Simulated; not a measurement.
Species: Ra. Configuration: [Rn] 7s2 (the NIST ground configuration).

All-electron calculation, Dirac Kohn-Sham, PBE, spin-unpolarised, spherical densities, finite nucleus; Fermi nuclear charge, rms radius 5.7211 fm. Program: a radial shooting solver on a logarithmic mesh with Libxc functionals.

Energy parts (eV):
total: -681338.34
kinetic: 815247.90
electron-nucleus: -1741733.07
Hartree: 257161.31
exchange-correlation: -12014.47

Orbitals (lengths in bohr, moments of r in powers of bohr; <r^-3> diverges for s and p1/2):
\begin{tabular}{lrrrr}
orbital & occ. & eigenvalue (eV) & <r> & <r^-3> \\ \hline
1s1/2 & 2 & -103900.0 & 0.01457 & - \\
2s1/2 & 2 & -19076.39 & 0.06046 & - \\
2p1/2 & 2 & -18381.53 & 0.04921 & - \\
2p3/2 & 4 & -15306.58 & 0.05890 & 30080 \\
3s1/2 & 2 & -4731.049 & 0.1572 & - \\
3p1/2 & 2 & -4412.492 & 0.1480 & - \\
3p3/2 & 4 & -3712.572 & 0.1655 & 7319 \\
3d3/2 & 4 & -3194.686 & 0.1431 & 1296 \\
3d5/2 & 6 & -3049.520 & 0.1484 & 1022 \\
4s1/2 & 2 & -1160.313 & 0.3438 & - \\
4p1/2 & 2 & -1018.228 & 0.3430 & - \\
4p3/2 & 4 & -840.0574 & 0.3786 & 1879 \\
4d3/2 & 4 & -610.0110 & 0.3779 & 308.2 \\
4d5/2 & 6 & -576.9083 & 0.3888 & 236.9 \\
4f5/2 & 6 & -275.8181 & 0.3850 & 56.30 \\
4f7/2 & 8 & -267.5880 & 0.3907 & 52.97 \\
5s1/2 & 2 & -241.0266 & 0.7327 & - \\
5p1/2 & 2 & -188.1239 & 0.7682 & - \\
5p3/2 & 4 & -149.0629 & 0.8494 & 409.3 \\
5d3/2 & 4 & -72.1054 & 0.9792 & 52.64 \\
5d5/2 & 6 & -66.5590 & 1.010 & 39.84 \\
6s1/2 & 2 & -34.6932 & 1.679 & - \\
6p1/2 & 2 & -20.7210 & 1.916 & - \\
6p3/2 & 4 & -15.1008 & 2.176 & 56.50 \\
7s1/2 & 2 & -3.2790 & 4.747 & - \\
\end{tabular}

The highest occupied level is 7s1/2 at -3.279 eV. For comparison, the ionisation energy in NIST's Atomic Spectra Database is 5.278 eV (measured). In exact Kohn-Sham theory the highest level is minus the ionisation energy, but local and semilocal functionals leave it too shallow, through self-interaction and a potential that decays too fast; potentials with the right tail come closer.

Run time: the run behind this needed 0.19 s of wall time on one thread (processor not recorded).
